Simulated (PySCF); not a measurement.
# A survey of 19F NMR shifts

[PySCF 2.14: shieldings: GIAO PBE0/pcSseg-1; GFN2-xTB structure; single conformer; in vacuum; averaged over atoms made equivalent by symmetry, fast rotation or ring inversion; no relativistic terms]

Shieldings were converted by a linear fit to measured shifts: 19F: δ = 146.13 − 0.903σ +14.6 on sp3 carbon (rms 6.0 ppm, 223 shifts, 7.0 ppm with the 5 outliers that the fit left out vs CFCl3, solution or neat liquid). A few per cent of atoms miss by over 2 rms, more outside the fitted compound classes.

(1) Give the 19F shifts of `FC[SiH2]OCO[SiH3]`.

(2) Order these by 19F shift, lowest first.
A. CO[C@@H]1C=C(F)[SiH2]OC1
B. O[SiH2]O[SiH2]CCF
C. CCO[SiH2]/C(F)=C\C=O
D. CO[SiH2]O[SiH2]CF
E. COC[SiH2]/C(F)=C\C=O

Results:

(1) 
```json
{"compound": "FC[SiH2]OCO[SiH3]", "environment": "fluorine on an sp3 carbon", "δ (ppm)": "-278.9"}
```

(2) D (-278.2 ppm, fluorine on an sp3 carbon), B (-215.2 ppm, fluorine on an sp3 carbon), A (-103.4 ppm, vinylic fluorine), C (-75.7 ppm, vinylic fluorine), E (-66.2 ppm, vinylic fluorine).

Timing: 6 timed runs behind this (PBE0/pcSseg-1 NMR shielding; inputs of 16 to 18 atoms) took 47 to 87 s of wall time each (median 65 s), on one thread of Arm Neoverse N1. The hosts were shared with other jobs.
